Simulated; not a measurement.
Reactions of CH6BSb (`[BH2][SbH][CH3]`).

Computed with an electronic-structure code on PBE0-D4/def2-TZVP structures; ΔE is electronic, products minus reactants. CCSD(T)/CBS is the MP2 limit (def2-TZVPP, def2-QZVPP) plus CCSD(T) − MP2 in def2-TZVPP, frozen cores. This one scheme is used for every species. Double bonds are as drawn, so ΔE can hold a change between cis and trans. Functionals use def2-TZVPP. def2 core potentials past Kr. For Ge, I, Sb, Se outer-core shells are correlated without core-valence functions, which leaves a few kJ/mol of doubt a bond. Scalar relativity is left out up to krypton. One conformer a species, not always the lowest. Close contacts that the SMILES don't draw, and that count in the energies: H···B 1.38 Å in `B[SiH2][SbH][CH3]`; Se···B 2.31 Å in `BC(O)=[Se]`.

| reaction | CCSD(T)/CBS(def2) (kcal/mol) |
| --- | --- |
| `[BH2][SbH][CH3]` + `[SiH3][SiH2]N[SiH2]Cl` → `BN([SiH2][SiH3])[SiH2]Cl` + `[CH3][SbH2]` | -27.2 |
| `[BH2][SbH][CH3]` + `N=C(O)[SiH3]` → `B/N=C(/O)[SiH3]` + `[CH3][SbH2]` | ? |
| `[BH2][SbH][CH3]` + `B[SiH2]B` → `B[SiH2][SbH][CH3]` + `BB` | -20.1 |
| `[BH2][SbH][CH3]` + `[CH3][GeH]([SH])[Cl]` → `[BH2][Sb]([CH3])[CH3]` + `[SH][GeH2][Cl]` | 5.9 |
| `[BH2][SbH][CH3]` + `C/N=C/O` → `[CH3][SbH][CH3]` + `BN=CO` | ? |
| `[BH2][SbH][CH3]` + `FC1([SiH3])C=C1` → `[CH3][SbH][SiH3]` + `BC1(F)C=C1` | -12.8 |
| `[BH2][SbH][CH3]` + `C=C=N` → `[CH3][SbH2]` + `BN=C=C` | -27.2 |
| `[BH2][SbH][CH3]` + `OC=[Se]` → `BC(O)=[Se]` + `[CH3][SbH2]` | -9.4 |
| `[BH2][SbH][CH3]` + `CI` → `BI` + `[CH3][SbH][CH3]` | ? |
| `[BH2][SbH][CH3]` + `F[SiH2]O[SiH2][SiH3]` → `B[SiH2]O[SiH2]F` + `[CH3][SbH][SiH3]` | -1.7 |

**Question.** Fill in the missing values. (An estimate is asked.)

**Answer.** The calculation gave: `[BH2][SbH][CH3]` + `N=C(O)[SiH3]` → `B/N=C(/O)[SiH3]` + `[CH3][SbH2]`: -23.4 kcal/mol; `[BH2][SbH][CH3]` + `C/N=C/O` → `[CH3][SbH][CH3]` + `BN=CO`: -34.5 kcal/mol; `[BH2][SbH][CH3]` + `CI` → `BI` + `[CH3][SbH][CH3]`: -21.9 kcal/mol.

Largest T1 diagnostic: 0.019, for `BC(O)=[Se]`.

Wall-clock times of runs on species here (4 to 15 atoms): PBE0-D4/def2-TZVPP single point (26 runs), 0.55 to 8 s each on 2 to 4 threads, plus one NVIDIA H100 GPU for one of the runs; PBE0-D4/def2-TZVP vibrational analysis (21 runs), 7.5 s to 6.3 min each on 2 to 4 threads, plus one NVIDIA H100 GPU for one of the runs. They ran on various AMD EPYC, Arm Neoverse and Intel Xeon processors (where recorded). Some hosts and some GPUs were shared, so the times are rough. The program was a development build.
